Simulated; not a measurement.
`CN[BH][GeH3]` + HI → `[GeH3][I]` + `BNC`  (cleavage of the Ge–B bond)

Calculated with an electronic-structure code (gas phase, PBE0-D4/def2-TZVP geometries, no zero-point term in ΔE). CCSD(T)/CBS is the MP2 limit (def2-TZVPP, def2-QZVPP) plus CCSD(T) − MP2 in def2-TZVPP, frozen cores. Functionals use def2-TZVPP. B3LYP here is the variant with VWN-RPA as its local correlation; programs differ in this. Elements past krypton have def2 core potentials. For Ge, I outer-core shells are correlated without core-valence functions, which leaves a few kJ/mol of doubt a bond. Scalar relativity is left out up to krypton. Each species was taken in one conformer, which may not be the lowest.

`CN[BH][GeH3]`:

Z-matrix (Å, degrees):
```
C
N 1 1.445
H 1 1.089 2 109.6
H 1 1.094 2 111.2 3 119.7
H 1 1.094 2 111.2 3 -119.7
B 2 1.383 1 129.4 3 0.2
H 2 1.010 1 113.1 3 -179.8
Ge 6 2.066 2 125.2 1 -0.0
H 6 1.200 2 116.7 1 -180.0
H 8 1.542 6 110.4 2 121.9
H 8 1.545 6 116.3 2 0.5
H 8 1.542 6 110.4 2 -120.9
```

HI:

Z-matrix (Å, degrees):
```
I
H 1 1.610
```

`[GeH3][I]`:

Z-matrix (Å, degrees):
```
Ge
I 1 2.514
H 1 1.532 2 107.5
H 1 1.532 2 107.5 3 -120.0
H 1 1.532 2 107.5 3 120.0
```

`BNC`:

Z-matrix (Å, degrees):
```
C
N 1 1.444
H 1 1.090 2 109.0
H 1 1.094 2 111.6 3 119.5
H 1 1.094 2 111.6 3 -119.5
B 2 1.383 1 126.9 3 0.1
H 2 1.008 1 113.9 3 -179.9
H 6 1.197 2 118.8 1 180.0
H 6 1.199 2 118.9 1 -0.0
```

```
             level  ΔE (kJ/mol)  difference from CCSD(T)/CBS
            PBE-D4        -80.5                          5.4
           PBE0-D4        -86.5                         -0.6
          B3LYP-D4        -89.4                         -3.5
           ωB97X-V        -89.2                         -3.3
            B2PLYP        -92.8                         -6.9
               PBE        -83.0                          2.9
            r2SCAN        -88.5                         -2.6
     HF/def2-TZVPP       -114.1                        -28.2
    MP2/def2-TZVPP        -91.5                         -5.6
SCS-MP2/def2-TZVPP        -92.6                         -6.7
   CCSD/def2-TZVPP        -84.4                          1.5
     HF/def2-QZVPP       -115.6                        -29.7
    MP2/def2-QZVPP        -94.5                         -8.6
SCS-MP2/def2-QZVPP        -95.6                         -9.7
      HF/CBS(def2)       -115.8                        -29.9
     MP2/CBS(def2)        -95.7                         -9.8
       CCSD(T)/CBS        -85.9                            0
```

Largest T1 diagnostic among the species: 0.013.

From PBE to PBE0 (25 % exact exchange), in def2-TZVPP and without D4, ΔE moves by −5.8 kJ/mol. The D4 term adds +3.8 kJ/mol with B3LYP and +2.3 kJ/mol with PBE0; it sums over pairs of atoms, weighted by their polarisabilities, and B3LYP, whose exchange is more repulsive, gets the larger term.

CCSD(T)/CBS has its own doubt, a few kJ/mol and more with outer-core shells, so smaller differences from it don't rank the levels.

Wall-clock times of runs on species here (2 to 12 atoms): PBE-D4/def2-TZVPP single point (4 runs), 0.4 to 3.8 s each on 2 to 4 threads; B3LYP-D4/def2-TZVPP single point (4 runs), 0.4 to 7 s each on 2 to 4 threads; wB97X-V/def2-TZVPP single point (4 runs), 0.9 to 9.5 s each on 2 to 4 threads; PBE0-D4/def2-TZVP relaxation (4 runs), 2 s to 2.6 min each on 2 to 4 threads; MP2/def2-QZVPP single point (3 runs), 4.6 to 29 s each on 4 threads; PBE0-D4/def2-TZVP vibrational analysis (3 runs), 3.6 to 28 s each on 2 to 4 threads. They ran on various Arm Neoverse and Intel Xeon processors (where recorded). Some hosts were shared, and the program was a development build.
